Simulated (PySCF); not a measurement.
HO3S, SMILES [O-][S+]([O-])O, charge -1. Atoms are numbered in the order given.

```xyz
5

O     -0.2799     1.3841     0.1904
S     -0.2254    -0.0245    -0.3669
O     -0.9489    -1.0020     0.5148
O      1.4693    -0.3744    -0.0445
H      1.6814     0.3300     0.5844
```
Charge -1, spin multiplicity 1.

Geometry optimised at PBE0-D3(BJ)/def2-SVPD. The values are those of a single conformer.

Level of theory: M06-2X/def2-TZVPD in PySCF.

Atomic charges (e):

```csv
atom,meta-Löwdin,IAO
O1,-0.95,(withheld)
S2,1.34,(withheld)
O3,-0.92,(withheld)
O4,-0.78,(withheld)
H5,0.30,(withheld)
```

Q: Fill in the missing entries. (An estimate is asked for; the answer gives what the named calculation found.)

A: 
- O1, IAO: -1.02
- S2, IAO: 1.52
- O3, IAO: -1.00
- O4, IAO: -0.83
- H5, IAO: 0.33
